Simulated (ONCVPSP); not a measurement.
# Cutoff test, carbon (C), ONCV

ONCVPSP 4.0.1 input, shortened (lines: element, Z, core and valence counts, functional; n l f; lmax; l rc ep ncon nbas qcut; lloc lpopt rc5 dvloc0; l nproj debl; icmod fcfact rcfact), PBE, scalar-relativistic:

```
  C 6.00    1    2        4      upf
    1    0    2.00
    2    0    2.00
    2    1    2.00
    1
    0    1.05    0.00    4    7    6.30
    1    1.95    0.00    3    7    6.90
    0    5    1.05    0.00
    0    0    1.70
    1    2    0.40
    0    0.00    0.00
```

Problem. For each optimised wave give the share of its norm inside rc, the residual kinetic energy above qcut (Ha) and the cutoffs (Ha) for errors of 10, 1, 0.1 and 0.01 mHa per electron.

Solution.

```
         wave  norm inside rc  residual KE  10 mHa  1 mHa  0.1 mHa  0.01 mHa
           2s           0.236      9.4e-04    12.5   19.6     69.6     100.9
           2p           0.648      3.1e-07    10.7   14.7     18.0      20.4
p projector 2           0.124      2.4e-07     9.1   13.6     17.4      20.1
```

The occupied waves need 20 Ha and 70 Ha for 1 and 0.1 mHa. Its largest configuration-test error is +631 meV.

Timing: the ONCVPSP run behind this took 2.3 s (wall time) on one thread (processor not recorded).
